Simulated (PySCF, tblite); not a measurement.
Isomers of C5H9OSi (doublet state). Level: GFN2-xTB in tblite, geometry and Hessian alike; calculated harmonic values, unscaled, isolated species. This tight-binding method is rough: wavenumbers can miss measured ones by several per cent, in bad cases by 10 to 20. Modes of hydrogen on silicon can be 10 to 20 % off. One conformer each. Open shells enter through the occupations alone, without spin polarisation, and single modes of such species can be off by tens of per cent.

Electronic energies: B3LYP/pcH-1 single points on the GFN2-xTB geometries (PySCF, gas phase).

| SMILES | electronic energy, lowest = 0 (kJ/mol) |
| --- | --- |
| OC[C@@H]1[C]=CC[SiH2]1 | 181.3 |
| OC[C@H]1C=C[CH][SiH2]1 | 69.9 |
| [SiH3]OC1=CCC[CH]1 | 0.0 |

**Question.** How do GFN2-xTB zero-point energies change the relative energies?

**Answer.** 
```json
{"SMILES": "[SiH3]OC1=CCC[CH]1", "ZPE (kJ/mol)": "313.4", "of it from modes above 1550 cm⁻¹": "148.6", "electronic (kJ/mol)": "0.0", "with ZPE, lowest = 0 (kJ/mol)": "0.0", "lowest mode (cm⁻¹)": "56", "rings": "1"}
{"SMILES": "OC[C@H]1C=C[CH][SiH2]1", "ZPE (kJ/mol)": "318.4", "of it from modes above 1550 cm⁻¹": "155.4", "electronic (kJ/mol)": "69.9", "with ZPE, lowest = 0 (kJ/mol)": "75.0", "lowest mode (cm⁻¹)": "44", "rings": "1"}
{"SMILES": "OC[C@@H]1[C]=CC[SiH2]1", "ZPE (kJ/mol)": "319.0", "of it from modes above 1550 cm⁻¹": "165.1", "electronic (kJ/mol)": "181.3", "with ZPE, lowest = 0 (kJ/mol)": "186.8", "lowest mode (cm⁻¹)": "65", "rings": "1"}
```

The zero-point energies span 5.6 kJ/mol, from `[SiH3]OC1=CCC[CH]1` to `OC[C@@H]1[C]=CC[SiH2]1`. The order is unchanged.

**Question.** And how do the electronic energies of GFN2-xTB itself compare?

**Answer.** `[SiH3]OC1=CCC[CH]1` 0.0; `OC[C@H]1C=C[CH][SiH2]1` 235.6; `OC[C@@H]1[C]=CC[SiH2]1` 338.6 kJ/mol, lowest = 0. Against the energies above, taken from the same isomer `[SiH3]OC1=CCC[CH]1`, the largest difference is 165.7 kJ/mol.

**Question.** What do entropy and thermal enthalpy add at 298.15 K and 1 bar (rigid rotor, harmonic oscillator, one conformer each)?

**Answer.** 
```tsv
SMILES	point group	symmetry number	S (J/(mol K))	H − H(0) (kJ/mol)	ZPE + H − H(0) − TS (kJ/mol)
[SiH3]OC1=CCC[CH]1	Cs	1	378.3	24.17	224.8
OC[C@H]1C=C[CH][SiH2]1	C1	1	376.2	24.08	230.4
OC[C@@H]1[C]=CC[SiH2]1	C1	1	376.4	24.36	231.1
```

S holds R ln(2S + 1) for the spin.

Wall-clock times with 16 atoms in the input: PySCF (3 runs), 57 s to 3 min each. They ran on one thread of various Arm Neoverse and Intel Xeon processors. Each time covers all that its run computed. The hosts were shared with other jobs, which can slow a run.
